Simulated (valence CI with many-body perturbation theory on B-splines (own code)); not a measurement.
## E1 transitions of No20+

Computed by configuration interaction combined with many-body perturbation theory (CI+MBPT): four valence electrons over a frozen Dirac-Fock core [Xe] 4f14 5d10, a basis of 8 s, 8 p, 9 d, 9 f, 6 g, 3 h, 2 i functions for each j, with the one-electron correlation potential Σ1, the two-electron term Σ2, the three-electron term Σ3, Breit, model QED; selected CI, second order for the rest, scaled by the run's own slope (own B-spline code, finite nucleus).

No measured levels were compared; by estimate terms of the open shell hold to a few per cent of their energy, and close levels can change places; configurations with another count of f electrons can be misplaced by thousands of cm⁻¹. Core correlation moves these levels by up to 16000 cm⁻¹, and in measured spectra 5 to 20 % of such shifts remained as error; rates that hang on mixing are uncertain with them.

Lines 51 to 100 of 204 in falling wavelength, among levels below 28.802 eV, chosen from the strongest by gf and those to the six lowest levels. Wavelengths and rates use the calculated energies, so an error of 2000 cm⁻¹ moves a line at 739.4 Å by 1.5 % and its rate by three times that or more. Electric multipoles are in the length gauge, E1 and E2 with the static RPA response of the core. Weak lines are less certain than strong ones. Lines between different terms over intervals too small for the method are left out, as are lines whose strength nearly cancels. Where a level lies close to another of its J and parity, the split of strength between their lines is uncertain. The highest levels of a list are the least certain.

Levels are named by their leading jj configuration (3d3/2^4 stands for four electrons in 3d with j = 3/2), which in mixed levels can hold well under half, so a name can repeat and another be missing. Letters in brackets count levels of one name in rising energy.

| λ vac (Å) | Upper | Lower | A (s⁻¹) | log gf | Branch % |
| --- | --- | --- | --- | --- | --- |
| 739.4 | (5f5/2^2 5f7/2 6s) J=6 [a] | (5f5/2 5f7/2 6s^2) J=5 | 1.81e+05 | -3.72 | 65.0 |
| 737.4 | (5f5/2^3 6s) J=4 | (5f5/2^2 6s^2) J=4 | 5.30e+05 | -3.41 | 87.9 |
| 736.1 | (5f5/2^2 5f7/2 6s) J=5 [d] | (5f7/2^2 6s^2) J=6 | 1.27e+06 | -2.95 | 19.0 |
| 734.1 | (5f5/2^2 5f7/2 6s) J=1 [a] | (5f5/2 5f7/2 6s^2) J=2 | 1.39e+06 | -3.47 | 17.9 |
| 729.4 | (5f5/2 5f7/2^2 6s) J=1 [a] | (5f7/2^2 6s^2) J=2 | 2.74e+06 | -3.18 | 27.3 |
| 727.0 | (5f5/2^3 6s) J=3 | (5f5/2 5f7/2 6s^2) J=3 | 7.71e+04 | -4.37 | 4.4 |
| 726.1 | (5f5/2^2 5f7/2 6s) J=2 [b] | (5f5/2 5f7/2 6s^2) J=2 | 1.24e+05 | -4.31 | 1.9 |
| 725.6 | (5f5/2^3 6s) J=3 | (5f5/2 5f7/2 6s^2) J=4 | 2.28e+03 | -5.90 | 0.1 |
| 720.1 | (5f5/2^2 5f7/2 6s) J=3 [d] | (5f7/2^2 6s^2) J=4 | 1.72e+05 | -4.03 | 4.1 |
| 718.1 | (5f5/2^2 5f7/2 6s) J=2 [c] | (5f5/2 5f7/2 6s^2) J=1 | 1.01e+06 | -3.41 | 20.8 |
| 713.8 | (5f5/2^2 5f7/2 6s) J=3 [b] | (5f5/2 5f7/2 6s^2) J=2 | 9.00e+05 | -3.32 | 24.8 |
| 713.6 | (5f5/2^2 5f7/2 6s) J=1 [b] | (5f5/2 5f7/2 6s^2) J=1 | 4.80e+05 | -3.96 | 8.7 |
| 711.4 | (5f5/2 5f7/2^2 6s) J=3 [b] | (5f7/2^2 6s^2) J=2 | 1.76e+06 | -3.03 | 30.7 |
| 708.6 | (5f5/2^2 5f7/2 6s) J=5 [a] | (5f5/2 5f7/2 6s^2) J=5 | 1.51e+04 | -4.90 | 1.0 |
| 705.3 | (5f5/2^2 5f7/2 6s) J=4 [a] | (5f5/2 5f7/2 6s^2) J=3 | 1.13e+06 | -3.12 | 55.9 |
| 704.0 | (5f5/2^2 5f7/2 6s) J=4 [a] | (5f5/2 5f7/2 6s^2) J=4 | 2.98e+05 | -3.70 | 14.8 |
| 701.9 | (5f5/2^2 5f7/2 6s) J=2 [a] | (5f5/2 5f7/2 6s^2) J=3 | 2.92e+05 | -3.97 | 10.0 |
| 699.2 | (5f5/2 5f7/2^2 6s) J=5 [a] | (5f7/2^2 6s^2) J=4 | 7.75e+05 | -3.20 | 30.1 |
| 695.1 | (5f5/2^2 5f7/2 6s) J=3 [a] | (5f5/2 5f7/2 6s^2) J=3 | 8.27e+04 | -4.38 | 4.9 |
| 694.0 | (5f5/2 5f7/2^2 6s) J=2 [b] | (5f7/2^2 6s^2) J=2 | 1.19e+06 | -3.37 | 10.5 |
| 693.9 | (5f5/2^2 5f7/2 6s) J=3 [c] | (5f5/2 5f7/2 6s^2) J=2 | 2.03e+06 | -2.99 | 47.1 |
| 693.8 | (5f5/2^2 5f7/2 6s) J=3 [a] | (5f5/2 5f7/2 6s^2) J=4 | 8.87e+04 | -4.35 | 5.3 |
| 691.2 | (5f5/2^2 5f7/2 6s) J=4 [d] | (5f7/2^2 6s^2) J=4 | 7.58e+04 | -4.31 | 0.7 |
| 690.8 | (5f5/2^3 6s) J=5 | (5f5/2^2 6s^2) J=4 | 2.87e+05 | -3.65 | 34.7 |
| 686.9 | (5f5/2 5f7/2^2 6s) J=1 [b] | (5f7/2^2 6s^2) J=2 | 1.37e+06 | -3.54 | 10.9 |
| 686.3 | (5f5/2 5f7/2^2 6s) J=4 [a] | (5f7/2^2 6s^2) J=4 | 7.24e+05 | -3.34 | 21.0 |
| 683.6 | (5f5/2^3 6s) J=1 | (5f5/2^2 6s^2) J=2 | 6.57e+06 | -2.86 | 97.9 |
| 683.1 | (5f5/2 5f7/2^2 6s) J=6 [b] | (5f7/2^2 6s^2) J=6 | 1.55e+06 | -2.85 | 59.0 |
| 682.0 | (5f5/2^2 5f7/2 6s) J=1 [a] | (5f5/2^2 6s^2) J=0 | 7.30e+05 | -3.82 | 9.4 |
| 681.1 | (5f5/2^2 5f7/2 6s) J=5 [b] | (5f5/2 5f7/2 6s^2) J=4 | 8.20e+05 | -3.20 | 40.1 |
| 678.2 | (5f5/2^2 5f7/2 6s) J=2 [c] | (5f5/2 5f7/2 6s^2) J=2 | 1.56e+05 | -4.27 | 3.2 |
| 675.9 | (5f5/2^2 5f7/2 6s) J=1 [c] | (5f5/2 5f7/2 6s^2) J=1 | 1.27e+06 | -3.58 | 6.6 |
| 674.4 | (5f5/2^2 5f7/2 6s) J=2 [d] | (5f5/2 5f7/2 6s^2) J=1 | 3.62e+05 | -3.91 | 11.1 |
| 674.2 | (5f5/2^2 5f7/2 6s) J=1 [b] | (5f5/2 5f7/2 6s^2) J=2 | 4.06e+06 | -3.08 | 73.2 |
| 673.2 | (5f5/2^2 5f7/2 6s) J=4 [a] | (5f5/2 5f7/2 6s^2) J=5 | 6.19e+03 | -5.42 | 0.3 |
| 666.1 | (5f5/2^3 6s) J=2 [a] | (5f5/2^2 6s^2) J=2 | 4.18e+06 | -2.86 | 80.1 |
| 665.3 | (5f5/2^2 5f7/2 6s) J=5 [c] | (5f5/2 5f7/2 6s^2) J=6 | 6.83e+05 | -3.30 | 12.5 |
| 660.4 | (5f5/2^2 5f7/2 6s) J=6 [c] | (5f5/2 5f7/2 6s^2) J=6 | 4.37e+06 | -2.43 | 56.7 |
| 660.0 | (5f5/2 5f7/2^2 6s) J=5 [b] | (5f7/2^2 6s^2) J=6 | 3.24e+05 | -3.63 | 9.5 |
| 658.6 | (5f5/2^2 5f7/2 6s) J=4 [b] | (5f5/2 5f7/2 6s^2) J=3 | 5.39e+05 | -3.50 | 23.9 |
| 657.7 | (5f5/2^2 5f7/2 6s) J=7 [b] | (5f5/2 5f7/2 6s^2) J=6 | 5.09e+04 | -4.31 | 97.5 |
| 657.4 | (5f5/2^2 5f7/2 6s) J=4 [b] | (5f5/2 5f7/2 6s^2) J=4 | 5.39e+05 | -3.50 | 23.9 |
| 652.7 | (5f5/2 5f7/2^2 6s) J=4 [b] | (5f7/2^2 6s^2) J=4 | 1.85e+06 | -2.97 | 54.2 |
| 652.2 | (5f5/2^2 5f7/2 6s) J=5 [b] | (5f5/2 5f7/2 6s^2) J=5 | 3.69e+05 | -3.59 | 18.0 |
| 650.3 | (5f5/2^2 5f7/2 6s) J=3 [d] | (5f5/2 5f7/2 6s^2) J=2 | 3.73e+05 | -3.78 | 8.9 |
| 645.9 | (5f5/2^2 5f7/2 6s) J=2 [b] | (5f5/2 5f7/2 6s^2) J=3 | 1.79e+04 | -5.25 | 0.3 |
| 642.9 | (5f5/2^2 5f7/2 6s) J=4 [c] | (5f5/2 5f7/2 6s^2) J=3 | 1.25e+06 | -3.16 | 75.3 |
| 641.8 | (5f5/2^2 5f7/2 6s) J=4 [c] | (5f5/2 5f7/2 6s^2) J=4 | 3.00e+04 | -4.78 | 1.8 |
| 639.1 | (5f5/2^2 5f7/2 6s) J=2 [d] | (5f5/2 5f7/2 6s^2) J=2 | 1.40e+06 | -3.37 | 42.8 |
| 637.5 | (5f5/2 5f7/2^2 6s) J=5 [c] | (5f7/2^2 6s^2) J=6 | 8.90e+05 | -3.22 | 10.4 |

Time and hardware: the run behind this took 7.6 min of wall time on one thread of Intel Xeon at 2.3 GHz. The host was shared with other jobs.
